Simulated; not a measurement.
Ds, configuration [Rn] 5f12.5 6d9 7s1.5 7p1 (fractional occupations, a model configuration).

Calculated with a radial shooting solver on a logarithmic mesh with Libxc functionals: scalar-relativistic Kohn-Sham, SCAN, spin-polarised, spherical densities, finite nucleus; open shells are filled with parallel spins first (spin-orbit coupling, left out, can overturn this in heavy ions); meta-GGA in the generalised Kohn-Sham scheme; Fermi nuclear charge, rms radius 6.05 fm (estimated from 0.836 A^(1/3) + 0.57 fm).

Energy parts (hartree):
part                        energy
total                  -44677.7970
kinetic                 58218.7536
electron-nucleus      -118199.6712
Hartree                 15962.3604
exchange-correlation     -659.2399

Orbitals (lengths in bohr, moments of r in powers of bohr; r(max) is where P^2 peaks):
1s up: occ. 1; eigenvalue (hartree) -6729.208; r(max) 0.005533; <1/r> 178.5; <r^2> 0.0001500; <r> 0.01015
1s down: occ. 1; eigenvalue (hartree) -6729.208; r(max) 0.005533; <1/r> 178.5; <r^2> 0.0001500; <r> 0.01015
2s up: occ. 1; eigenvalue (hartree) -1359.630; r(max) 0.03553; <1/r> 42.20; <r^2> 0.002184; <r> 0.04260
2s down: occ. 1; eigenvalue (hartree) -1359.627; r(max) 0.03553; <1/r> 42.20; <r^2> 0.002184; <r> 0.04260
2p up: occ. 3; eigenvalue (hartree) -1034.863; r(max) 0.03263; <1/r> 30.61; <r^2> 0.002232; <r> 0.04255
2p down: occ. 3; eigenvalue (hartree) -1034.861; r(max) 0.03263; <1/r> 30.61; <r^2> 0.002232; <r> 0.04255
3s up: occ. 1; eigenvalue (hartree) -363.5300; r(max) 0.1025; <1/r> 15.11; <r^2> 0.01417; <r> 0.1110
3s down: occ. 1; eigenvalue (hartree) -363.5188; r(max) 0.1025; <1/r> 15.11; <r^2> 0.01417; <r> 0.1110
3p up: occ. 3; eigenvalue (hartree) -276.4509; r(max) 0.1104; <1/r> 11.97; <r^2> 0.01679; <r> 0.1201
3p down: occ. 3; eigenvalue (hartree) -276.4368; r(max) 0.1104; <1/r> 11.97; <r^2> 0.01679; <r> 0.1201
3d up: occ. 5; eigenvalue (hartree) -221.3161; r(max) 0.09156; <1/r> 10.80; <r^2> 0.01432; <r> 0.1108
3d down: occ. 5; eigenvalue (hartree) -221.3018; r(max) 0.09156; <1/r> 10.80; <r^2> 0.01432; <r> 0.1108
4s up: occ. 1; eigenvalue (hartree) -103.3609; r(max) 0.2274; <1/r> 6.602; <r^2> 0.06340; <r> 0.2370
4s down: occ. 1; eigenvalue (hartree) -103.3492; r(max) 0.2274; <1/r> 6.601; <r^2> 0.06341; <r> 0.2370
4p up: occ. 3; eigenvalue (hartree) -75.11519; r(max) 0.2527; <1/r> 5.432; <r^2> 0.07936; <r> 0.2644
4p down: occ. 3; eigenvalue (hartree) -75.10581; r(max) 0.2528; <1/r> 5.432; <r^2> 0.07935; <r> 0.2644
4d up: occ. 5; eigenvalue (hartree) -54.03152; r(max) 0.2555; <1/r> 4.862; <r^2> 0.08573; <r> 0.2732
4d down: occ. 5; eigenvalue (hartree) -54.01969; r(max) 0.2555; <1/r> 4.862; <r^2> 0.08571; <r> 0.2732
4f up: occ. 7; eigenvalue (hartree) -34.21268; r(max) 0.2161; <1/r> 4.502; <r^2> 0.07805; <r> 0.2601
4f down: occ. 7; eigenvalue (hartree) -34.19450; r(max) 0.2161; <1/r> 4.502; <r^2> 0.07803; <r> 0.2601
5s up: occ. 1; eigenvalue (hartree) -26.61108; r(max) 0.4548; <1/r> 3.107; <r^2> 0.2472; <r> 0.4704
5s down: occ. 1; eigenvalue (hartree) -26.55060; r(max) 0.4546; <1/r> 3.111; <r^2> 0.2469; <r> 0.4701
5p up: occ. 3; eigenvalue (hartree) -17.29619; r(max) 0.5186; <1/r> 2.572; <r^2> 0.3270; <r> 0.5401
5p down: occ. 3; eigenvalue (hartree) -17.22431; r(max) 0.5183; <1/r> 2.573; <r^2> 0.3270; <r> 0.5401
5d up: occ. 5; eigenvalue (hartree) -9.64533; r(max) 0.5697; <1/r> 2.202; <r^2> 0.4199; <r> 0.6092
5d down: occ. 5; eigenvalue (hartree) -9.57715; r(max) 0.5694; <1/r> 2.200; <r^2> 0.4206; <r> 0.6097
5f up: occ. 7; eigenvalue (hartree) -2.60560; r(max) 0.6332; <1/r> 1.764; <r^2> 0.6295; <r> 0.7356
5f down: occ. 5.5; eigenvalue (hartree) -2.54798; r(max) 0.6338; <1/r> 1.761; <r^2> 0.6320; <r> 0.7370
6s up: occ. 1; eigenvalue (hartree) -4.73495; r(max) 0.9067; <1/r> 1.411; <r^2> 1.039; <r> 0.9659
6s down: occ. 1; eigenvalue (hartree) -4.71144; r(max) 0.9057; <1/r> 1.411; <r^2> 1.037; <r> 0.9650
6p up: occ. 3; eigenvalue (hartree) -2.26877; r(max) 1.094; <1/r> 1.088; <r^2> 1.618; <r> 1.203
6p down: occ. 3; eigenvalue (hartree) -2.23522; r(max) 1.093; <1/r> 1.090; <r^2> 1.621; <r> 1.203
6d up: occ. 5; eigenvalue (hartree) -0.41654; r(max) 1.421; <1/r> 0.7368; <r^2> 3.602; <r> 1.758
6d down: occ. 4; eigenvalue (hartree) -0.37983; r(max) 1.426; <1/r> 0.7371; <r^2> 3.573; <r> 1.754
7s up: occ. 1; eigenvalue (hartree) -0.42036; r(max) 2.141; <1/r> 0.5059; <r^2> 7.177; <r> 2.516
7s down: occ. 0.5; eigenvalue (hartree) -0.39222; r(max) 2.105; <1/r> 0.5210; <r^2> 6.697; <r> 2.437
7p up: occ. 1; eigenvalue (hartree) -0.09585; r(max) 3.156; <1/r> 0.3144; <r^2> 18.30; <r> 3.971

The highest occupied level is 7p up at -2.608 eV. The density falls to 0.001 e/bohr^3 at r = 4.69 bohr. Spin moment in Bohr magnetons: 4. Summed over all electrons, <r^2> = 90.30 bohr^2, which gives a Langevin (diamagnetic) susceptibility term of -71.5 x 10^-6 cm^3/mol. The spin density at the nucleus is 561.5 e/bohr^3 (1s 1.2, 2s -6.6, 3s -21.0, 4s 34.5, 5s -114.9, 6s 0.2, 7s 668.2).

Cost: the run behind this took 0.31 s of wall time on one thread (processor not recorded).
